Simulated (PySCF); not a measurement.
Spin states of [silanone]+, started from a rough parent molecule geometry. Each multiplicity (2, 4) was relaxed separately from this start (or a copy with other small noise):

```xyz
4

Si     0.0004     0.0329     0.0229
O     -0.2592     1.5280    -0.0242
H     -1.0592    -0.9859    -0.0170
H      1.3181    -0.5751     0.0183
```

Charge 1. Energies are electronic, without zero-point terms. Only these multiplicities were tried. The multiplicity alone is fixed; the spatial state is the one that the search reached.

What spin state does PBE0-D3(BJ)/def2-SVP (PySCF; unrestricted) prefer here?

Doublet < quartet. The doublet lies lowest; the quartet follows 78.8 kcal/mol above it.

```
state    ΔE (kcal/mol)  <S²>  point group     bonding  Hessian
-------  -------------  ----  -----------  ----------  -------
doublet            0.0  0.76          C2v  same bonds  minimum
quartet           78.8  3.76           Cs  same bonds  minimum
```

- doublet: Distances (Å): Si1–O2 1.624, Si1–H3 1.480, Si1–H4 1.480; angles (°): O2–Si1–H3 114.5, O2–Si1–H4 114.6, H3–Si1–H4 130.9.
- quartet: Bond lengths (Å): Si1–O2 1.834, Si1–H3 1.530, Si1–H4 1.530; angles (°): O2–Si1–H3 92.6, O2–Si1–H4 92.2, H3–Si1–H4 107.4.
